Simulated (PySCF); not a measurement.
Input for PySCF:
```python
from pyscf import gto, scf, dft

mol = gto.Mole()
mol.atom = '''
    C    -1.959107   -1.591454    0.525862
    C    -0.989399   -0.383712    0.621732
    C    -1.684457    0.866023    0.164280
    C     0.224291   -0.714087   -0.246666
    C     1.193854    0.457919   -0.316915
    C     2.615348    0.050292   -0.535529
    O     0.842531    1.597937   -0.218175
    H    -1.458325   -2.493957    0.863528
    H    -2.815826   -1.396787    1.164524
    H    -2.307285   -1.736582   -0.493078
    H    -0.491035   -0.225030    2.292505
    H    -2.123817    0.769434   -0.827635
    H    -2.418470    1.231619    0.879041
    H    -0.904258    1.664198    0.085365
    H    -0.079363   -0.888359   -1.286040
    H     0.737500   -1.608261    0.106628
    H     3.028020   -0.245912    0.431389
    H     3.188710    0.895719   -0.911745
    H     2.687615   -0.799956   -1.209136
'''
mol.basis = '3-21g'
mol.charge = 1
mol.spin = 1
mol.verbose = 4
mol.build()

mf = dft.UKS(mol)
mf.xc = 'pbe0'
mf.kernel()
```

The molecule is the cation of 4-methylpentan-2-one, with its C2–H11 bond stretched to 1.6 times its usual length, so this isn't a relaxed structure.

Predict the number of basis functions from PBE0/3-21G (PySCF).

87

Predict the nuclear repulsion energy from PBE0/3-21G.

315.4132 Eh

What is the computed <S^2> (PBE0/3-21G)?

0.758

Estimate the Mulliken (on the basis functions themselves) charges in atom order that PBE0/3-21G returns for this input.

C1 -0.63, C2 -0.15, C3 -0.66, C4 -0.52, C5 0.48, C6 -0.71, O7 -0.26, H8 0.27, H9 0.29, H10 0.26, H11 0.10, H12 0.28, H13 0.31, H14 0.29, H15 0.34, H16 0.32, H17 0.34, H18 0.33, H19 0.31

These values belong to the state on which the SCF converged, which isn't shown to be the lowest.
